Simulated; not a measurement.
Geometry optimisation, DFT PBE, scalar-relativistic, plane waves, PAW.

Input:

```yaml
accuracy: low
crystal:
  lattice:
    - [8.004449, 0.0, 0.0]
    - [0.0, 8.004449, 0.0]
    - [0.0, 0.0, 19.51435]
  atoms:
    - { symbol: H, position: [0.4080121, 0.0, 0.0512443] }
    - { symbol: H, position: [0.0919879, 0.0, 0.0512443] }
    - { symbol: H, position: [0.9080121, 0.0, 0.0512443] }
    - { symbol: H, position: [0.5919879, 0.0, 0.0512443] }
    - { symbol: H, position: [0.4080121, 0.5, 0.0512443] }
    - { symbol: H, position: [0.0919879, 0.5, 0.0512443] }
    - { symbol: H, position: [0.9080121, 0.5, 0.0512443] }
    - { symbol: H, position: [0.5919879, 0.5, 0.0512443] }
    - { symbol: Ge, position: [0.25, 0.0, 0.0970747] }
    - { symbol: Ge, position: [0.75, 0.0, 0.0970747] }
    - { symbol: Ge, position: [0.25, 0.5, 0.0970747] }
    - { symbol: Ge, position: [0.75, 0.5, 0.0970747] }
    - { symbol: Ge, position: [0.25, 0.25, 0.1695855] }
    - { symbol: Ge, position: [0.75, 0.25, 0.1695855] }
    - { symbol: Ge, position: [0.25, 0.75, 0.1695855] }
    - { symbol: Ge, position: [0.75, 0.75, 0.1695855] }
    - { symbol: Ge, position: [0.0, 0.25, 0.2420962] }
    - { symbol: Ge, position: [0.5, 0.25, 0.2420962] }
    - { symbol: Ge, position: [0.0, 0.75, 0.2420962] }
    - { symbol: Ge, position: [0.5, 0.75, 0.2420962] }
    - { symbol: Ge, position: [0.0, 0.0, 0.3146069] }
    - { symbol: Ge, position: [0.5, 0.0, 0.3146069] }
    - { symbol: Ge, position: [0.0, 0.5, 0.3146069] }
    - { symbol: Ge, position: [0.5, 0.5, 0.3146069] }
    - { symbol: Ge, position: [0.25, 0.0969069, 0.3850679] }
    - { symbol: Ge, position: [0.75, 0.0969069, 0.3850679] }
    - { symbol: Ge, position: [0.25, 0.4030931, 0.3666199] }
    - { symbol: Ge, position: [0.75, 0.4030931, 0.3666199] }
    - { symbol: B, position: [0.2292171, 0.7450214, 0.4783326] }
    - { symbol: F, position: [0.3831642, 0.6894827, 0.4884021] }
    - { symbol: F, position: [0.2003401, 0.9061089, 0.4884021] }
    - { symbol: F, position: [0.104147, 0.6394725, 0.4884021] }
basis:
  ecutwfc: 420.0
kpoints:
  mp_grid: { grid: [2, 2, 1] }
hamiltonian:
  xc: pbe
  pseudopotentials: { kind: paw, paw: { folder: soft_1 } }
scf:
  occupations: { method: fermi_dirac, width: 0.05 }
  lower_state_search: "off"
relax:
  f_tol: 0.08
  max_steps: 25
  adjacent_minimum: "off"
  constraints: [{ sites: [0, 1, 2, 3, 4, 5, 6, 7, 8, 9, 10, 11] }]
```

Command:

```bash
$ dft run input.yaml --threads 4 --pin off --max-ram 10240MiB --backend cpu --events-out ev --progress --plain --runs-dir out
```

Task: Where does it end, and by what steps?

Result: It converged. The threshold is loose, so the end isn't yet a minimum. The force dipped under the threshold on the way, but the program's further checks kept it going. Limits of this set-up: coarse k mesh, thin slab, slab without dipole correction, no dispersion correction for a molecule that may bind weakly, a typed lattice constant that wasn't relaxed here, low accuracy level. After 16 steps the energy has fallen by 1.812 eV; F31 moved furthest, 1.90 Å.

```
step  energy less start (eV)  largest force component (eV/Å)  accepted
   0                  0.0000                           2.576       yes
   1                 -0.5630                           0.920       yes
   2                 -0.9259                           1.076       yes
   3                 -1.1014                           1.005       yes
   4                 -1.2136                           0.735       yes
   5                 -1.3161                           0.731       yes
   6                 -1.4533                           0.925       yes
   7                 -1.6064                           0.788       yes
   8                 -1.6981                           0.329       yes
   9                 -1.7437                           0.192       yes
  10                 -1.7735                           0.111       yes
  11                 -1.7828                           0.517       yes
  12                 -1.7532                           0.889        no
  13                 -1.7954                           0.305       yes
  14                 -1.8042                           0.129       yes
  15                 -1.8095                           0.051       yes
  16                 -1.8122                           0.079       yes
```

```xyz
32
Lattice="8.0044 0.0000 0.0000 0.0000 8.0044 0.0000 0.0000 0.0000 19.5144" Properties=species:S:1:pos:R:3
H 3.266 0.000 1.000
H 0.736 0.000 1.000
H 7.268 0.000 1.000
H 4.739 0.000 1.000
H 3.266 4.002 1.000
H 0.736 4.002 1.000
H 7.268 4.002 1.000
H 4.739 4.002 1.000
Ge 2.001 0.000 1.894
Ge 6.003 0.000 1.894
Ge 2.001 4.002 1.894
Ge 6.003 4.002 1.894
Ge 2.003 2.005 3.269
Ge 6.005 2.005 3.267
Ge 2.000 5.995 3.368
Ge 6.002 5.995 3.369
Ge 0.000 1.907 4.669
Ge 4.006 1.912 4.671
Ge -0.002 6.048 4.849
Ge 4.001 6.050 4.848
Ge -0.007 0.063 6.324
Ge 4.011 0.066 6.323
Ge -0.019 3.958 6.250
Ge 3.992 3.963 6.256
Ge 2.003 0.421 7.829
Ge 6.004 0.402 7.867
Ge 1.985 2.794 7.019
Ge 5.989 2.772 7.019
B 1.838 6.182 10.409
F 3.064 5.795 10.081
F 1.649 7.023 11.414
F 0.796 5.644 9.780
```

Whether the end is a true minimum wasn't checked by a vibrational analysis.

Run time: 3.9 min on 4 threads of Arm Neoverse V2, with other jobs on the host, peak memory 4.1 GiB.
